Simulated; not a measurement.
**Two structures, one formula**

Two relaxed structures of C$_{2}$H$_{5}$NSi, closed shell (PBE0-D4/def2-TZVP; forces vanish, vibrations not checked).

A:

```csv
atom,x (Å),y (Å),z (Å)
C1,0.0704,-1.5241,0.4481
C2,-0.0426,-0.2967,0.1044
Si3,-0.0523,1.2130,-0.9270
N4,-0.6083,-0.7551,1.4818
H5,0.5197,0.8889,-2.2571
H6,-1.4454,1.7061,-1.0673
H7,0.7667,2.2603,-0.2650
H8,0.3317,-2.5518,0.2618
H9,0.0810,-0.5071,2.1973
```

B:

```
9
angstrom
C -0.0690 1.0399 -0.6961
C -0.2611 -0.2024 0.0687
Si -0.7398 -2.0271 0.3821
N 0.0385 -0.4632 1.2742
H 0.5835 0.8323 -1.5489
H -1.0270 1.3586 -1.1149
H 0.3577 1.8502 -0.0969
H 0.5926 -2.5387 -0.1917
H 0.5246 0.1503 1.9235
```

Basis: def2-TZVPP; cores frozen in the correlated methods. B3LYP uses VWN-RPA correlation.

Which structure is lower at CCSD(T), and by how much? (To be estimated.)

Computed: B, by 147.8 kJ/mol (electronic energy, against the other). By their contacts, A is C₂H₅NSi ([SiH3]C1=CN1) and B is C₂H₅NSi (CC1=[SiH]N1).

All methods give the same order:

```csv
method,E(B) − E(A) (kJ/mol)
PBE-D4,-155.7
r2SCAN-D4,-148.6
PBE0-D4,-158.1
B3LYP-D4,-156.3
wB97M-V,-161.6
HF,-155.8
MP2,-138.2
CCSD,-150.8
CCSD(T),-147.8
```

No T1 diagnostic of these runs exceeds 0.016. The restricted Hartree–Fock reference is unstable towards an unrestricted one at one or more of these structures.

For scale, one of the runs: CCSD(T)/def2-TZVPP, 205 basis functions, launched by `dft run in.yaml --threads 2 --pin off --events-out ev --progress --plain --max-ram 4352MiB`. The run took 83 s on 2 CPU threads of an Arm Neoverse V1 (shared host), with 2.6 GiB of host memory at its peak.
